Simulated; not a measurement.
The gradient vanishes at this geometry of silole (point group C2v).

```xyz
11

C     -1.0242     0.7931    -0.3687
C      0.2229     1.3127    -0.2757
Si     1.3442    -0.0906     0.2560
C     -0.0655    -1.3234     0.3057
C     -1.1816    -0.6445    -0.0515
H     -1.9016     1.3789    -0.6621
H      0.4415     2.3584    -0.4882
H      2.0047     0.1297     1.5828
H      2.4101    -0.4273    -0.7420
H     -0.0773    -2.3830     0.5576
H     -2.1734    -1.1043    -0.1141
```
Charge 0, spin multiplicity 1.

Task: Is this stationary point a minimum or a saddle point for PBE/def2-TZVP, restricted? Give the evidence from the Hessian.

Result: Minimum. Vibrational wavenumbers (cm⁻¹): 234, 361, 479, 519, 610, 654, 675, 702, 732, 735, 857, 894, 937, 954, 955, 1068, 1079, 1264, 1321, 1488, 1564, 2149, 2149, 3066, 3081, 3140, 3142.
